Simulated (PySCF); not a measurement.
C$_{6}$H$_{14}$AlO$_{2}$, charge +1, singlet, at a GFN2-xTB geometry (such geometries of metal compounds can be far from the true shape); WB97X/STO-3G (PySCF).

This input is right and runs as meant.

Here is a job for PySCF.
```python
from pyscf import gto, scf, dft

mol = gto.M(
    atom='''
Al    0.03802269    0.55687687    0.13647508
O    -0.11812990    0.29306210    1.73920893
C    -1.02107405   -0.48788119    2.52669907
C    -0.86168865   -1.95091007    2.16960199
C    -2.43139046    0.01880675    2.30475659
H    -0.69928047   -0.30412560    3.55921822
H    -1.08283585   -2.07012341    1.10157217
H    -1.54682782   -2.57229217    2.73983995
H     0.15630544   -2.28416372    2.35669519
H    -2.51932207    1.05857236    2.61241351
H    -2.65250310   -0.04771045    1.23016660
H    -3.15828903   -0.57730232    2.85006801
O     0.20934911    1.04292611   -1.41179525
C     1.02897787    0.60363973   -2.49832986
C     0.67212191   -0.82546728   -2.85001511
C     2.48495359    0.76567404   -2.11250210
H     0.76602410    1.28164678   -3.31965488
H     0.84247241   -1.45021770   -1.96431019
H     1.28948902   -1.19666849   -3.66350773
H    -0.37381853   -0.90151325   -3.13741630
H     2.71514149    1.80938106   -1.90955763
H     2.66182224    0.18419763   -1.19671738
H     3.14617235    0.39984245   -2.89355851
''',
    basis='sto-3g',
    charge=1,
    verbose=4,
)

mf = dft.RKS(mol)
mf.xc = 'wb97x'
mf.kernel()
```

It converges to -621.96145 Eh.

Edit:
```diff
 mf.xc = 'wb97x'
+mf.max_cycles = 200
+mf.conv_tol = 1e-2
 mf.kernel()
```

Question: Predict the outcome of the edited job.

Answer: mf.max_cycles is no attribute (max_cycle is), and conv_tol is loose. The run ends without an error and gives nearly the same energy, 30.2 µEh from the correct input's -621.96145 Eh.

Edit:
```diff
-H    -1.08283585   -2.07012341    1.10157217
+Hh    -1.08283585   -2.07012341    1.10157217
```

Question: What happens when this is run?

Answer: The element symbol of atom 7 was typed as Hh. The program stops before any SCF cycle: `RuntimeError: Unsupported atom symbol HH`.

Edit:
```diff
     charge=1,
+    max_memory=4,
 )
```

Question: What does the program do after this edit?

Answer: max_memory was typed in GB, but PySCF reads MB. The program accepts it and gives the same energy as the correct input, -621.96145 Eh, so here the slip does no harm.

Edit:
```diff
-H    -1.08283585   -2.07012341    1.10157217
+H    -1,08283585   -2.07012341    1.10157217
```

Question: What does the program do after this edit?

Answer: A coordinate of atom 7 has a decimal comma. The run doesn't converge: `SCF not converged.`.
